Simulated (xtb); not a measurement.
xtb input (GFN1-xTB):

```bash
xtb mol.xyz --gfn 1 --sp --chrg 1 --uhf 1
```
mol.xyz:
```
2

Ga    -0.00000000    -0.00000000    -0.05281953
H      0.00000000     0.00000000     1.63740538
```

Output:

```
-----------------------------------------------------------
     |                   =====================                   |
     |                           x T B                           |
     |                   =====================                   |
     |                         S. Grimme                         |
     |          Mulliken Center for Theoretical Chemistry        |
     |                    University of Bonn                     |
      -----------------------------------------------------------

   xtb is free software: you can redistribute it and/or modify it under
   the terms of the GNU Lesser General Public License as published by
   the Free Software Foundation, either version 3 of the License, or
   (at your option) any later version.

   xtb is distributed in the hope that it will be useful,
   but WITHOUT ANY WARRANTY; without even the implied warranty of
   MERCHANTABILITY or FITNESS FOR A PARTICULAR PURPOSE.  See the
   GNU Lesser General Public License for more details.

   Cite this work as:
   * C. Bannwarth, E. Caldeweyher, S. Ehlert, A. Hansen, P. Pracht,
     J. Seibert, S. Spicher, S. Grimme, WIREs Comput. Mol. Sci., 2020, 11,
     e01493. DOI: 10.1002/wcms.1493

   for GFN2-xTB:
   * C. Bannwarth, S. Ehlert and S. Grimme., J. Chem. Theory Comput., 2019,
     15, 1652-1671. DOI: 10.1021/acs.jctc.8b01176
   for GFN1-xTB:
   * S. Grimme, C. Bannwarth, P. Shushkov, J. Chem. Theory Comput., 2017,
     13, 1989-2009. DOI: 10.1021/acs.jctc.7b00118
   for GFN0-xTB:
   * P. Pracht, E. Caldeweyher, S. Ehlert, S. Grimme, ChemRxiv, 2019, preprint.
     DOI: 10.26434/chemrxiv.8326202.v1
   for GFN-FF:
   * S. Spicher and S. Grimme, Angew. Chem. Int. Ed., 2020, 59, 15665-15673.
     DOI: 10.1002/anie.202004239

   for ALPB and GBSA implicit solvation:
   * S. Ehlert, M. Stahn, S. Spicher, S. Grimme, J. Chem. Theory Comput.,
     2021, 17, 4250-4261. DOI: 10.1021/acs.jctc.1c00471

   for ddCOSMO and CPCM-X implicit solvation:
   * M. Stahn, S. Ehlert, S. Grimme, J. Phys. Chem. A,
     2023, XX, XXXX-XXXX. DOI: 10.1021/acs.jpca.3c04382

   for DFT-D4:
   * E. Caldeweyher, C. Bannwarth and S. Grimme, J. Chem. Phys., 2017,
     147, 034112. DOI: 10.1063/1.4993215
   * E. Caldeweyher, S. Ehlert, A. Hansen, H. Neugebauer, S. Spicher,
     C. Bannwarth and S. Grimme, J. Chem. Phys., 2019, 150, 154122.
     DOI: 10.1063/1.5090222
   * E. Caldeweyher, J.-M. Mewes, S. Ehlert and S. Grimme, Phys. Chem. Chem. Phys.
     2020, 22, 8499-8512. DOI: 10.1039/D0CP00502A

   for sTDA-xTB:
   * S. Grimme and C. Bannwarth, J. Chem. Phys., 2016, 145, 054103.
     DOI: 10.1063/1.4959605

   in the mass-spec context:
   * V. Asgeirsson, C. Bauer and S. Grimme, Chem. Sci., 2017, 8, 4879.
     DOI: 10.1039/c7sc00601b
   * J. Koopman and S. Grimme, ACS Omega 2019, 4, 12, 15120-15133.
     DOI: 10.1021/acsomega.9b02011

   for metadynamics refer to:
   * S. Grimme, J. Chem. Theory Comput., 2019, 155, 2847-2862
     DOI: 10.1021/acs.jctc.9b00143

   for SPH calculations refer to:
   * S. Spicher and S. Grimme, J. Chem. Theory Comput., 2021, 17, 1701-1714
     DOI: 10.1021/acs.jctc.0c01306

   for ONIOM refer to:
   * C. Plett, A. Katbashev, S. Ehlert, S. Grimme, M. Bursch,
     Phys. Chem. Chem. Phys., 2023, 25, 17860-17868. DOI: 10.1039/D3CP02178E

   for DIPRO refer to:
   * J. Kohn, N. Gildemeister, S. Grimme, D. Fazzi, A. Hansen,
     J. Chem. Phys., 2023, just accepted.

   for PTB refer to:
   * S. Grimme, M. Mueller, A. Hansen, J. Chem. Phys., 2023, 158, 124111.
     DOI: 10.1063/5.0137838

   with help from (in alphabetical order)
   P. Atkinson, C. Bannwarth, F. Bohle, G. Brandenburg, E. Caldeweyher
   M. Checinski, S. Dohm, S. Ehlert, S. Ehrlich, I. Gerasimov, C. Hölzer
   A. Katbashev, J. Kohn, J. Koopman, C. Lavigne, S. Lehtola, F. März, M. Müller,
   F. Musil, H. Neugebauer, J. Pisarek, C. Plett, P. Pracht, F. Pultar,
   J. Seibert, P. Shushkov, S. Spicher, M. Stahn, M. Steiner, T. Strunk,
   J. Stückrath, T. Rose, and J. Unsleber

   ID    Z sym.   atoms
    1   31 Ga     1
    2    1 H      2

           -------------------------------------------------
          |                Calculation Setup                |
           -------------------------------------------------

           -------------------------------------------------
          |                 G F N 1 - x T B                 |
           -------------------------------------------------

        Reference                      10.1021/acs.jctc.7b00118
      * Hamiltonian:
        H0-scaling (s, p, d)           1.850000    2.250000    2.000000
        zeta-weighting                 0.000000
      * Dispersion:
        s8                             2.400000
        a1                             0.630000
        a2                             5.000000
        s9                             0.000000
      * Repulsion:
        kExp                           1.500000
        rExp                           1.000000
      * Coulomb:
        alpha                          2.000000
        third order                    atomic
        anisotropic                    false
      * Halogen bond correction:
        rad-scale                      1.300000
        damping                        0.440000

          ...................................................
          :                      SETUP                      :
          :.................................................:
          :  # basis functions                  12          :
          :  # atomic orbitals                  11          :
          :  # shells                            5          :
          :  # electrons                         3          :
          :  # halogen bonds                     0          :
          :  max. iterations                   250          :
          :  Hamiltonian                  GFN1-xTB          :
          :  restarted?                      false          :
          :  GBSA solvation                  false          :
          :  PC potential                    false          :
          :  electronic temp.          300.0000000     K    :
          :  accuracy                    1.0000000          :
          :  -> integral cutoff          0.2500000E+02      :
          :  -> integral neglect         0.1000000E-07      :
          :  -> SCF convergence          0.1000000E-05 Eh   :
          :  -> wf. convergence          0.2000000E-04 e    :
          :  Broyden damping             0.4000000          :
          :  net charge                          1          :
          :  unpaired electrons                  1          :
          ...................................................

 iter      E             dE          RMSdq      gap      omega  full diag
   1     -1.3147303 -0.131473E+01  0.336E+00    5.91       0.0  T
   2     -1.3169488 -0.221853E-02  0.209E+00    5.60       1.0  T
   3     -1.3169500 -0.111593E-05  0.394E-01    5.57       1.0  T
   4     -1.3169522 -0.223427E-05  0.267E-03    5.57      26.5  T
   5     -1.3169522 -0.255082E-08  0.838E-04    5.57      84.4  T
   6     -1.3169522 -0.496847E-11  0.453E-05    5.57    1560.3  T
   7     -1.3169522 -0.168465E-11  0.852E-10    5.57  100000.0  T

   *** convergence criteria satisfied after 7 iterations ***

         #    Occupation            Energy/Eh            Energy/eV
      -------------------------------------------------------------
         1        2.0000           -0.7925627             -21.5667
         2        1.0000           -0.6490393             -17.6613 (HOMO)
         3                         -0.4441906             -12.0870 (LUMO)
         4                         -0.4441906             -12.0870
         5                         -0.3875484             -10.5457
         6                         -0.3743101             -10.1855
         7                         -0.3743101             -10.1855
       ...                                ...                  ...
        11                          0.2024430               5.5088
      -------------------------------------------------------------
                  HL-Gap            0.2048487 Eh            5.5742 eV
             Fermi-level           -0.6337079 Eh          -17.2441 eV

 SCC (total)                   0 d,  0 h,  0 min,  0.001 sec
 SCC setup                      ...        0 min,  0.000 sec (  5.480%)
 Dispersion                     ...        0 min,  0.000 sec (  2.722%)
 classical contributions        ...        0 min,  0.000 sec (  1.962%)
 integral evaluation            ...        0 min,  0.000 sec ( 21.946%)
 iterations                     ...        0 min,  0.000 sec ( 48.832%)
 molecular gradient             ...        0 min,  0.000 sec ( 12.302%)
 printout                       ...        0 min,  0.000 sec (  6.184%)

         :::::::::::::::::::::::::::::::::::::::::::::::::::::
         ::                     SUMMARY                     ::
         :::::::::::::::::::::::::::::::::::::::::::::::::::::
         :: total energy              -1.315148105994 Eh    ::
         :: gradient norm              0.002749899752 Eh/a0 ::
         :: HOMO-LUMO gap              5.574217201676 eV    ::
         ::.................................................::
         :: SCC energy                -1.316952193475 Eh    ::
         :: -> electrostatic           0.117345832272 Eh    ::
         :: repulsion energy           0.001957956930 Eh    ::
         :: dispersion energy         -0.000153869448 Eh    ::
         :: halogen bond corr.         0.000000000000 Eh    ::
         :: add. restraining           0.000000000000 Eh    ::
         :: total charge               1.000000000000 e     ::
         :::::::::::::::::::::::::::::::::::::::::::::::::::::

           -------------------------------------------------
          |                Property Printout                |
           -------------------------------------------------

    * Orbital Energies and Occupations

         #    Occupation            Energy/Eh            Energy/eV
      -------------------------------------------------------------
         1        2.0000           -0.7925627             -21.5667
         2        1.0000           -0.6490393             -17.6613 (HOMO)
         3                         -0.4441906             -12.0870 (LUMO)
         4                         -0.4441906             -12.0870
         5                         -0.3875484             -10.5457
         6                         -0.3743101             -10.1855
         7                         -0.3743101             -10.1855
         8                         -0.3743101             -10.1855
         9                         -0.3743101             -10.1855
        10                         -0.3001123              -8.1665
        11                          0.2024430               5.5088
      -------------------------------------------------------------
                  HL-Gap            0.2048487 Eh            5.5742 eV
             Fermi-level           -0.6337079 Eh          -17.2441 eV

  Mulliken/CM5 charges         n(s)   n(p)   n(d)
     1Ga    0.85941  0.81926   1.751  0.354  0.036
     2H     0.14059  0.18074   0.859  0.000  0.000

Wiberg/Mayer (AO) data.
largest (>0.10) Wiberg bond orders for each atom

 ---------------------------------------------------------------------------
     #   Z sym  total        # sym  WBO       # sym  WBO       # sym  WBO
 ---------------------------------------------------------------------------
     1  31 Ga   0.775 --     2 H    0.775
     2   1 H    0.775 --     1 Ga   0.775
 ---------------------------------------------------------------------------

Topologies differ in total number of bonds
Writing topology from bond orders to xtbtopo.mol

 dipole moment from electron density (au)
     X       Y       Z
   0.0000   0.0000   0.0480  total (Debye):    0.122
Note: The following floating-point exceptions are signalling: IEEE_DENORMAL
normal termination of xtb

           -------------------------------------------------
          | TOTAL ENERGY               -1.315148105994 Eh   |
          | GRADIENT NORM               0.002749899752 Eh/α |
          | HOMO-LUMO GAP               5.574217201676 eV   |
           -------------------------------------------------

------------------------------------------------------------------------
------------------------------------------------------------------------
 total:
 SCF:
```
